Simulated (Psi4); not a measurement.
CH$_{5}$S (SMILES C[SH2+]), charge +1, singlet, at a GFN2-xTB geometry.

Psi4 was given this input:
```
memory 2 GB

molecule mol {
1 1
  C    -0.037477    1.185303   -0.115257
  S    -0.020954   -0.617729    0.151580
  H     1.251603   -0.853955   -0.249962
  H    -1.068270    1.523544   -0.034385
  H     0.546279    1.644049    0.679892
  H     0.372452    1.446031   -1.085848
  H    -0.541943   -0.987819   -1.043428
}

set basis cc-pvdz
set reference rhf
set freeze_core true
set mp2_type conv
set scf_type pk
set puream true
set d_convergence 1e-8

energy('ccsd(t)')
print_variables()
```

Q: What does this run give for the total energy, nuclear repulsion energy, MP2 correlation energy, coupled-cluster correlation energy (without the perturbative part)?

A: 
- total energy: -438.362787 Ha
- nuclear repulsion energy: 64.5817 Eh
- MP2 correlation energy: -0.2854 Eh
- coupled-cluster correlation energy (without the perturbative part): -0.3245 Eh
